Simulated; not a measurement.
Results of a calculation; reference values are marked as such.
Species: the lanthanum ion La10+. Configuration: [Ar] 3d10 4s2 4p5.75 4d10 5s1 5p0.25 (fractional occupations, a model configuration).

Code: a radial shooting solver on a logarithmic mesh with Libxc functionals. Model: Dirac Kohn-Sham, OLYP, spin-unpolarised, spherical densities, point nucleus; open shells fill j = l - 1/2 first.

Energy parts (hartree):
| part | energy |
|---|---|
| total | -8473.4989 |
| kinetic | 9069.9530 |
| electron-nucleus | -20357.0373 |
| Hartree | 3015.9844 |
| exchange-correlation | -202.3989 |

Orbitals (lengths in bohr, moments of r in powers of bohr; r(90%) holds 90 % of the orbital's charge):
| orbital | occ. | eigenvalue (hartree) | r(90%) | <1/r> | small-component weight |
|---|---|---|---|---|---|
| 1s1/2 | 2 | -1428.465 | 0.0452 | 62.02 | 4.44e-02 |
| 2s1/2 | 2 | -232.1345 | 0.166 | 14.59 | 9.62e-03 |
| 2p1/2 | 2 | -219.2709 | 0.148 | 14.57 | 9.65e-03 |
| 2p3/2 | 4 | -204.0867 | 0.156 | 13.25 | 9.09e-03 |
| 3s1/2 | 2 | -53.96867 | 0.418 | 5.260 | 2.93e-03 |
| 3p1/2 | 2 | -48.54717 | 0.412 | 5.173 | 2.88e-03 |
| 3p3/2 | 4 | -45.58002 | 0.429 | 4.844 | 2.72e-03 |
| 3d3/2 | 4 | -36.09851 | 0.403 | 4.708 | 2.60e-03 |
| 3d5/2 | 6 | -35.46211 | 0.408 | 4.625 | 2.56e-03 |
| 4s1/2 | 2 | -15.10512 | 0.931 | 2.189 | 9.11e-04 |
| 4p1/2 | 2 | -13.09537 | 0.968 | 2.090 | 8.49e-04 |
| 4p3/2 | 3.75 | -12.45004 | 1.00 | 1.985 | 8.02e-04 |
| 4d3/2 | 4 | -9.13438 | 1.10 | 1.787 | 6.73e-04 |
| 4d5/2 | 6 | -9.01857 | 1.11 | 1.762 | 6.61e-04 |
| 5s1/2 | 1 | -5.95826 | 1.93 | 0.9931 | 2.84e-04 |
| 5p1/2 | 0.25 | -5.27923 | 2.06 | 0.9257 | 2.55e-04 |
| 4f5/2 | 0 | -5.20955 | 1.39 | 1.389 | 4.24e-04 |
| 4f7/2 | 0 | -5.19422 | 1.39 | 1.382 | 4.21e-04 |
| 5p3/2 | 0 | -5.12514 | 2.12 | 0.8913 | 2.43e-04 |
| 5d3/2 | 0 | -4.06581 | 2.45 | 0.7704 | 1.93e-04 |
| 5d5/2 | 0 | -4.03971 | 2.46 | 0.7635 | 1.91e-04 |
| 6s1/2 | 0 | -3.32272 | 3.28 | 0.5716 | 1.36e-04 |
| 6p1/2 | 0 | -3.02054 | 3.47 | 0.5475 | 1.30e-04 |
| 6p3/2 | 0 | -2.95325 | 3.54 | 0.5360 | 1.28e-04 |

The highest occupied level is 5p1/2 at -143.66 eV. The density falls to 0.001 e/bohr^3 at r = 2.47 bohr. Summed over all electrons, <r^2> = 14.69 bohr^2, which gives a Langevin (diamagnetic) susceptibility term of -11.6 x 10^-6 cm^3/mol.

Time and hardware: the run behind this took 0.16 s of wall time on one thread (processor not recorded).
